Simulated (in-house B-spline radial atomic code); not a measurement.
Successive ionisation energies of francium; each step leads to the configuration of the next row (after the last: bare). Dirac energy differences include first-order Breit, QED and recoil terms. NIST's values go from ground level to ground level; the uncertainty of those that are theory runs from under 0.1 % in few-electron ions to several per cent in heavy many-electron ones. Computed with an all-electron radial atomic-structure program (B-spline basis): Dirac-Hartree-Fock, average of the configuration, finite nuclei.

```csv
ion,configuration,ionisation energy (eV),tabulated value (eV),tabulated kind,computed minus tabulated (eV),highest orbital,largest mean radius (bohr)
Fr79+,[He] 2s2 2p4,24186.2,23170,tabulated theory,1016,2p3/2,0.060087
Fr80+,[He] 2s2 2p3,24623.0,23570,tabulated theory,1053,2p3/2,0.059859
Fr81+,[He] 2s2 2p2,?,?,tabulated theory,?,?,?
Fr82+,[He] 2s2 2p1,25507.6,27590,tabulated theory,-2082,2p3/2,0.059407
Fr83+,[He] 2s2,?,?,tabulated theory,?,?,?
Fr84+,[He] 2s1,28682.3,28683.4,tabulated theory,-1,2s1/2,0.058954
Fr85+,1s2,113814.8,113821.9,tabulated theory,-7,1s1/2,0.014726
Fr86+,1s1,115856.4,115857.5,tabulated theory,-1,1s1/2,0.014646
```

Q: Fill in the row of Fr81+.

A: ionisation energy (eV): 25063.5; tabulated value (eV): 27060; computed minus tabulated (eV): -1997; highest orbital: 2p3/2; largest mean radius (bohr): 0.059633.

Q: Fill in the row of Fr83+.

A: ionisation energy (eV): 28258.3; tabulated value (eV): 28260; computed minus tabulated (eV): -2; highest orbital: 2s1/2; largest mean radius (bohr): 0.059183.

Q: Where is the largest jump?

A: From Fr84+ to Fr85+, by a factor of 3.97 (28682 to 113810 eV); the highest orbital goes from 2s1/2 to 1s1/2.

Where a p, d or f electron is removed, the computed value is a mean over both j, so it misses the tabulated one by a part of the spin-orbit splitting; averaging over terms and missing correlation add to the gap, relatively most at low charge.

Timing: 8 timed runs behind this needed 0.1 to 0.41 s of wall time each (median 0.24 s), on one thread (processor not recorded).
